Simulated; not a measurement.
Question: The actinium ion Ac61+, configuration [Ar] 3d10. All-electron calculation, scalar-relativistic Kohn-Sham, PBE, spin-polarised, spherical densities, finite nucleus; Fermi nuclear charge, rms radius 5.6697 fm. Program: a radial shooting solver on a logarithmic mesh with Libxc functionals. Some entries of the table are withheld. Estimate them.

| orbital | occ. | eigenvalue (Ry) | <r^2> (bohr^2) | r(max) (bohr) |
|---|---|---|---|---|
| 1s | 2 | -8142.502 | 0.0002872 | (1) |
| 2s | 2 | (2) | 0.004289 | 0.05073 |
| 2p | 6 | -1493.112 | (3) | 0.04294 |
| 3s | 2 | (4) | 0.02646 | 0.1420 |
| 3p | 6 | (5) | 0.02762 | 0.1433 |
| 3d | 10 | -496.8574 | 0.02254 | 0.1163 |

Answer: 
(1) 1s r(max) (bohr): 0.008617
(2) 2s eigenvalue (Ry): -1724.414
(3) 2p <r^2> (bohr^2): 0.003763
(4) 3s eigenvalue (Ry): -619.4031
(5) 3p eigenvalue (Ry): -553.7701

The run behind this took 0.13 s of wall time on one thread (processor not recorded).
